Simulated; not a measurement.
Reactions of CH8AlClSi2 (`[SiH3][CH2][AlH][SiH2]Cl`).

Gas-phase electronic energies from the program, PBE0-D4/def2-TZVP geometries. CCSD(T)/CBS is the MP2 limit (def2-TZVPP, def2-QZVPP) plus CCSD(T) − MP2 in def2-TZVPP, frozen cores. This one scheme is used for every species. DFT in def2-TZVPP. B3LYP here is the variant with VWN-RPA as its local correlation; programs differ in this. def2 core potentials past Kr. For Ge, Te outer-core shells are correlated without core-valence functions, which leaves a few kJ/mol of doubt a bond. Scalar relativity is left out up to krypton. Each species was taken in one conformer, which may not be the lowest. Close contacts that the SMILES don't draw, and that count in the energies: Cl···Al 2.50 Å in `[SiH3][CH2][AlH][SiH2]Cl`.

| reaction | B2PLYP (eV) | HF/CBS(def2) (eV) | B3LYP-D4 (eV) | PBE-D4 (eV) |
| --- | --- | --- | --- | --- |
| `[SiH3][CH2][AlH][SiH2]Cl` + `C=CS` → `C=CSC[SiH3]` + `[AlH2][SiH2]Cl` | 0.62 | 0.41 | 0.63 | 0.72 |
| `[SiH3][CH2][AlH][SiH2]Cl` + `C#CS` → `C#CS[SiH3]` + `[CH3][AlH][SiH2]Cl` | -0.61 | -0.80 | -0.55 | -0.48 |
| `[SiH3][CH2][AlH][SiH2]Cl` + H₂Te → `[SiH3][CH2][AlH][TeH]` + `[SiH3]Cl` | -1.39 | -1.65 | -1.28 | -1.12 |
| `[SiH3][CH2][AlH][SiH2]Cl` + `N=CO` → `O/C=N/[SiH2]Cl` + `[AlH2][CH2][SiH3]` | -0.76 | -1.07 | -0.68 | -0.42 |
| `[SiH3][CH2][AlH][SiH2]Cl` + `CC(N)=O` → `CC(=O)N[SiH2]Cl` + `[AlH2][CH2][SiH3]` | -0.70 | -0.98 | -0.60 | -0.36 |
| `[SiH3][CH2][AlH][SiH2]Cl` + `[OH][Ge][O][SiH3]` → `[SiH3][O][Ge][O][SiH3]` + `[CH3][AlH][SiH2]Cl` | -1.02 | -1.41 | -0.98 | -0.72 |

Task: Give the CCSD(T)/CBS values in the same order. (Best estimate.)

Result: The calculation gave: 0.67, -0.53, -1.37, -0.65, -0.66, -0.93 eV.

Largest T1 diagnostic: 0.015, for `[OH][Ge][O][SiH3]`.

Wall times of runs on species here (3 to 13 atoms): PBE-D4/def2-TZVPP single point (17 runs), 0.3 to 7 s each on 2 to 4 threads, plus one NVIDIA H100 GPU for 2 of the runs; CCSD(T)/def2-QZVPP single point (5 runs), 3 s to 9.2 min each on 2 to 4 threads. They ran on various AMD EPYC, Arm Neoverse and Intel Xeon processors (where recorded). Some hosts and some GPUs were shared with other jobs. The program was a development build.
